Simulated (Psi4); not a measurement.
F$_{5}$Ta (SMILES [F][Ta]([F])([F])([F])[F]), singlet, geometry from GFN2-xTB (such geometries of metal compounds can be far from the true shape) (core potentials on Ta).

The Psi4 input:
```
memory 2 GB

molecule mol {
0 1
Ta   -0.000000    0.000000   -0.000000
F     1.177283   -0.702914    1.159289
F    -1.177283    0.702914   -1.159289
F     0.100684    1.595988    0.865452
F     1.135453   -0.362868   -1.373097
F    -1.236137   -1.233120    0.507645
}

set {
  basis def2-svp
  reference rks
}

energy('b3lyp')
print_variables()
```

Q: What does this run give for the nuclear repulsion energy, number of basis functions, total energy, dipole moment?

A: 
```
Property                         Result
-------------------------  ------------
nuclear repulsion energy    324.5176 Eh
number of basis functions           102
total energy               -556.1885 Eh
dipole moment                    0.00 D
```
